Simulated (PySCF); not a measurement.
²⁹Si chemical shifts

[PySCF 2.14.0 with density-fitted response routines: GFN2-xTB geometry; PBE0/pcSseg-1 with gauge-including orbitals; in vacuum; a single conformation; relativity neglected; rapidly exchanging positions averaged]

Shieldings were converted by a linear fit to measured shifts: ²⁹Si (scatter 8.9 ppm rms, 25.8 ppm with the 6 outliers that the fit left out vs TMS, solution or neat liquid). Occasional misses reach two or three times the rms, and more in compound classes unlike the fitted ones.

**Question.** Give the ²⁹Si shifts of `[SiH3]OCC1CC1`, `C#C[C@@H]1C(=O)N[SiH2][C@@H]1C`, `CO[SiH2][C@@]1(F)CC[C@@H](F)C1`, `N#CC[SiH](Cl)CC#N`, `C=Nc1ccc([SiH2]C)o1`, `C=C[SiH2]C1=C(CC)CC1`.

**Answer.** 
```
                      compound                                        environment  δ (ppm)
                 [SiH3]OCC1CC1                           silicon bonded to O, 3 H    -39.1
C#C[C@@H]1C(=O)N[SiH2][C@@H]1C  silicon bonded to C, N, 2 H, in a 5-membered ring    -29.4
CO[SiH2][C@@]1(F)CC[C@@H](F)C1                        silicon bonded to C, O, 2 H    -23.5
             N#CC[SiH](Cl)CC#N                       silicon bonded to 2 C, Cl, H     -4.0
           C=Nc1ccc([SiH2]C)o1                         silicon bonded to 2 C, 2 H    -56.0
          C=C[SiH2]C1=C(CC)CC1                         silicon bonded to 2 C, 2 H    -65.5
```

**Question.** Match the shifts 18.7, 2.9, -24.6, -38.7, -58.9 ppm to `O=Cc1nn([SiH3])nc1C=O`, `F[SiH2][C@@H]1CCCO[C@@H](F)C1`, `C=CC(C=C)O[SiH2]C#N`, `CC(C)O[Si@H](F)C/C=C/F`, `CP1CC[Si](C)(F)CC1`.

**Answer.** 18.7: CP1CC[Si](C)(F)CC1 (silicon bonded to 3 C, F, in a 6-membered ring); 2.9: F[SiH2][C@@H]1CCCO[C@@H](F)C1 (silicon bonded to C, F, 2 H); -24.6: CC(C)O[Si@H](F)C/C=C/F (silicon bonded to C, F, O, H); -38.7: O=Cc1nn([SiH3])nc1C=O (silicon bonded to N, 3 H); -58.9: C=CC(C=C)O[SiH2]C#N (silicon bonded to C, O, 2 H).

Timing: 11 timed runs behind this (PBE0/pcSseg-1 NMR shielding; inputs of 13 to 23 atoms) needed 8.8 s to 3 min of wall time each (median 59 s), on one thread of various AMD EPYC, Arm Neoverse and Intel Xeon processors (where recorded). Some hosts were shared with other jobs, which can slow a run.
